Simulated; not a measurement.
All-electron atom: Ta V in [Xe] 4f14 5f1 (not the ground configuration). All-electron calculation, scalar-relativistic Kohn-Sham, PBE, spin-polarised, spherical densities, finite nucleus; open shells are filled with parallel spins first (spin-orbit coupling, left out, can overturn this in heavy ions); Fermi nuclear charge, rms radius 5.3507 fm. Program: a radial shooting solver on a logarithmic mesh with Libxc functionals.

Normalised radial functions P(r) = r R(r), r in bohr:

r,5s down,5p up,5p down
0.0006898,0.0467,0.0009,0.0009
0.000803,0.0527,0.0011,0.0011
0.0009349,0.0593,0.0015,0.0015
0.001088,0.0665,0.0019,0.0019
0.001277,0.0750,0.0025,0.0025
0.001487,0.0838,0.0032,0.0032
0.001731,0.0934,0.0041,0.0041
0.002015,0.1036,0.0053,0.0053
0.002346,0.1145,0.0068,0.0068
0.002731,0.1259,0.0088,0.0088
0.003205,0.1382,0.0115,0.0115
0.003731,0.1499,0.0147,0.0148
0.004343,0.1611,0.0189,0.0189
0.005056,0.1713,0.0242,0.0242
0.005886,0.1797,0.0308,0.0309
0.006853,0.1855,0.0391,0.0392
0.008042,0.1874,0.0501,0.0502
0.009362,0.1839,0.0629,0.0630
0.0109,0.1738,0.0783,0.0786
0.01269,0.1555,0.0967,0.0970
0.01477,0.1277,0.1181,0.1185
0.0172,0.0893,0.1423,0.1427
0.02002,0.0402,0.1686,0.1690
0.02349,-0.0223,0.1971,0.1976
0.02735,-0.0890,0.2227,0.2233
0.03184,-0.1581,0.2437,0.2443
0.03706,-0.2219,0.2556,0.2563
0.04315,-0.2708,0.2533,0.2540
0.05023,-0.2931,0.2311,0.2318
0.05895,-0.2755,0.1810,0.1815
0.06862,-0.2114,0.1053,0.1056
0.07989,-0.1001,0.0044,0.0044
0.093,0.0481,-0.1131,-0.1134
0.1083,0.2093,-0.2302,-0.2309
0.126,0.3473,-0.3232,-0.3241
0.1479,0.4205,-0.3646,-0.3656
0.1722,0.3836,-0.3256,-0.3265
0.2005,0.2291,-0.2004,-0.2010
0.2334,-0.0207,-0.0025,-0.0025
0.2717,-0.3041,0.2278,0.2285
0.3163,-0.5326,0.4298,0.4310
0.3712,-0.6184,0.5396,0.5411
0.4321,-0.5000,0.4971,0.4984
0.503,-0.1978,0.3024,0.3031
0.5856,0.2169,-0.0095,-0.0097
0.6817,0.6386,-0.3712,-0.3724
0.7936,0.9653,-0.7042,-0.7062
0.9239,1.1301,-0.9416,-0.9439
1.084,1.1127,-1.0456,-1.0477
1.262,0.9502,-1.0025,-1.0035
1.469,0.7116,-0.8512,-0.8506
1.711,0.4666,-0.6425,-0.6402
1.991,0.2660,-0.4299,-0.4268
2.318,0.1303,-0.2526,-0.2499
2.721,0.0511,-0.1235,-0.1216
3.167,0.0172,-0.0532,-0.0517
3.687,0.0046,-0.0190,-0.0181
4.293,0.0009,-0.0054,-0.0050
4.997,0.0001,-0.0012,-0.0011
5.818,0.0000,-0.0002,-0.0002
6.827,0.0000,0.0000,0.0000
7.948,0.0000,0.0000,0.0000
9.252,0.0000,0.0000,0.0000
10.77,0.0000,0.0000,0.0000

5s down: eigenvalue -120.75 eV, 4 radial nodes at r = 0.0222, 0.0888, 0.231, 0.542 bohr, <r> = 1.08 bohr, 90 % of the charge inside 1.55 bohr. 5p up: eigenvalue -86.215 eV, 3 radial nodes at r = 0.0804, 0.234, 0.583 bohr, <r> = 1.25 bohr, 90 % of the charge inside 1.81 bohr. 5p down: eigenvalue -86.058 eV, 3 radial nodes at r = 0.0804, 0.234, 0.583 bohr, <r> = 1.25 bohr, 90 % of the charge inside 1.80 bohr.

Timing: the run behind this took 0.36 s (wall time) on one thread (processor not recorded).
